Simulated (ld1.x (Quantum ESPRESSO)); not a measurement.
Configuration tests for K (Z = 19) (PAW)

potassium, PAW, made with ld1.x (Quantum ESPRESSO) 7.5 (PBE, scalar-relativistic). Core [Ne], reference 3s2 3p6 3d0 4s0 4p1. Waves: 3s (bound): rcut 1.90, rcutus 2.45 bohr; 4s (bound, empty): rcut 1.90, rcutus 2.45 bohr; 3p (bound): rcut 1.95, rcutus 2.60 bohr; 4p (bound): rcut 1.95, rcutus 2.60 bohr; 3d (bound, empty): rcut 3.60, rcutus 4.75 bohr; 3d channel at 4 Ry: rcut 3.60, rcutus 4.75 bohr; 4f channel at 0.35 Ry: rcut 2.90, rcutus 3.55 bohr. Local part: all-electron potential smoothed inside 1.85 bohr (lloc = -1). Core correction: Bessel-smoothed model core inside 1.35 bohr. Augmentation charge: PSQ, inside the norm-conserving radii.

Energies are relative to the spin-unpolarised reference configuration 3s2 3p6 3d0 4s0 4p1; without spin polarisation the order of configurations can differ from experiment.

Its overlap operator is not positive definite in a basis up to 400 Ry (lowest eigenvalue s -0.03, p -431.10, f -7.75), so the file is unfit for use: the generalised eigenproblem breaks down once the basis is large enough, and its test numbers describe a broken file.

| valence configuration | charge | ΔE all-electron (eV) | error AE − PS (meV) |
| --- | --- | --- | --- |
| 3s2 3p6 3d0 4s1 4p0 | 0 | -1.553 | -3.7 |
| 3s2 3p6 3d0 4s0 4p0 | +1 | 2.761 | -11 |
| 3s2 3p6 3d0 4s0.5 4p0 | +0.5 | 0.089 | -5.6 |
| 3s1 3p6 3d0 4s1 4p0 | +1 | 40.441 | -827 |
| 3s2 3p6 3d0.5 4s0.5 4p0 | 0 | -0.335 | -3.9 |
| 3s2 3p5 3d0 4s1 4p0 | +1 | 23.377 | -563 |
| 3s2 3p6 3d1 4s0 4p0 | 0 | 0.904 | -1.8 |

Levels in the configuration 3s2 3p6 3d0 4s0.5 4p0:

```
level  all-electron (eV)  pseudo (eV)
   3s            -38.163      -38.287
   3p            -21.622      -21.732
   4s             -4.283       -4.290
```

The ghost test of this file was not conclusive.

Timing: the run behind this took 2.4 s on one thread (processor not recorded).
